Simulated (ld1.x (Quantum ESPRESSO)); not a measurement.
Scattering properties, PAW potential for Zn (Z = 30)

```json
{
 "Element": "Zn (Z = 30)",
 "Generator": "ld1.x (Quantum ESPRESSO) 7.5",
 "Type": "PAW",
 "Functional": "BP86",
 "Relativity": "scalar-relativistic",
 "Frozen core": "[Ne]",
 "Valence charge": "20",
 "Reference configuration": "3s2 3p6 3d10 4s1.5 4p0.5",
 "Partial waves": "3s (bound): rcut 0.90, rcutus 1.05 bohr; 4s (bound): rcut 0.90, rcutus 1.05 bohr; 3p (bound): rcut 1.00, rcutus 1.15 bohr; 4p (bound): rcut 1.00, rcutus 1.15 bohr; 3d (bound): rcut 1.15, rcutus 1.35 bohr; 3d channel at 0.35 Ry: rcut 1.15, rcutus 1.35 bohr",
 "Local potential": "all-electron potential smoothed inside 1.20 bohr (lloc = -1)",
 "Core correction": "Bessel-smoothed model core inside 1.05 bohr",
 "Augmentation charge": "PSQ, inside the norm-conserving radii"
}
```

The phase is arctan(r·u′/u) with u = r·R(r), unwrapped; energies in Ry, scanned from -12 to 5 Ry. A pole is an energy at which the radial function vanishes at the test radius. The pseudo phase is shifted by a multiple of π to meet the all-electron one at the reference energy, and phase errors are pseudo minus all-electron; the curves can meet again beyond the range given. Levels narrower than the energy grid can be missing from the lists of poles.

```json
{"channel": "s", "radius (bohr)": "1.50", "reference energy (Ry)": "-0.51", "poles, all-electron": "-9.34", "poles, pseudo": "-9.34", "unbroken range about the reference energy with phases within 0.05 rad": "the whole range", "phase error 1 Ry above the reference energy (rad)": "+0.000"}
{"channel": "p", "radius (bohr)": "1.50", "reference energy (Ry)": "-0.13", "poles, all-electron": "-5.83", "poles, pseudo": "-5.83", "unbroken range about the reference energy with phases within 0.05 rad": "the whole range", "phase error 1 Ry above the reference energy (rad)": "-0.000"}
{"channel": "d", "radius (bohr)": "1.50", "reference energy (Ry)": "-0.84", "poles, all-electron": "-0.00", "poles, pseudo": "-0.00", "unbroken range about the reference energy with phases within 0.05 rad": "the whole range", "phase error 1 Ry above the reference energy (rad)": "+0.000"}
```

The ghost test of this file was not conclusive. Its overlap operator is not positive definite in a basis up to 400 Ry (lowest eigenvalue s -0.27), so the file is unfit for use: the generalised eigenproblem breaks down once the basis is large enough, and its test numbers describe a broken file.

Phases in the p channel:

```
E (Ry)  all-electron  pseudo
-12.00         1.355   1.355
-11.76         1.352   1.352
-11.52         1.349   1.348
-11.28         1.345   1.345
-11.04         1.341   1.341
-10.80         1.337   1.337
-10.56         1.332   1.332
-10.32         1.327   1.327
-10.08         1.322   1.322
 -9.84         1.316   1.316
 -9.60         1.310   1.310
 -9.36         1.302   1.302
 -9.12         1.294   1.294
 -8.88         1.285   1.284
 -8.64         1.274   1.273
 -8.40         1.260   1.260
 -8.16         1.243   1.243
 -7.92         1.222   1.222
 -7.68         1.193   1.192
 -7.44         1.150   1.150
 -7.20         1.081   1.080
 -6.96         0.945   0.945
 -6.72         0.587   0.586
 -6.48        -0.495  -0.496
 -6.24        -1.258  -1.258
 -6.00        -1.492  -1.492
 -5.76        -1.595  -1.595
 -5.52        -1.653  -1.653
 -5.28        -1.691  -1.691
 -5.04        -1.718  -1.718
 -4.80        -1.740  -1.740
 -4.56        -1.758  -1.758
 -4.32        -1.774  -1.774
 -4.08        -1.788  -1.788
 -3.84        -1.801  -1.801
 -3.60        -1.813  -1.813
 -3.36        -1.825  -1.825
 -3.12        -1.837  -1.837
 -2.88        -1.849  -1.849
 -2.64        -1.861  -1.861
 -2.40        -1.873  -1.873
 -2.16        -1.886  -1.886
 -1.92        -1.899  -1.899
 -1.68        -1.913  -1.913
 -1.44        -1.928  -1.928
 -1.20        -1.944  -1.944
 -0.96        -1.962  -1.962
 -0.72        -1.981  -1.981
 -0.48        -2.001  -2.001
 -0.24        -2.024  -2.024
  0.00        -2.049  -2.049
  0.24        -2.078  -2.078
  0.48        -2.109  -2.109
  0.72        -2.145  -2.146
  0.96        -2.187  -2.187
  1.20        -2.234  -2.235
  1.44        -2.289  -2.290
  1.68        -2.354  -2.355
  1.92        -2.430  -2.432
  2.16        -2.520  -2.522
  2.40        -2.625  -2.630
  2.64        -2.749  -2.756
  2.88        -2.892  -2.900
  3.12        -3.050  -3.062
  3.36        -3.218  -3.233
  3.60        -3.388  -3.405
  3.84        -3.550  -3.569
  4.08        -3.698  -3.717
  4.32        -3.827  -3.846
  4.56        -3.938  -3.957
  4.80        -4.033  -4.051
```

Cost: the run behind this took 4.2 s (wall time) on one thread (processor not recorded).
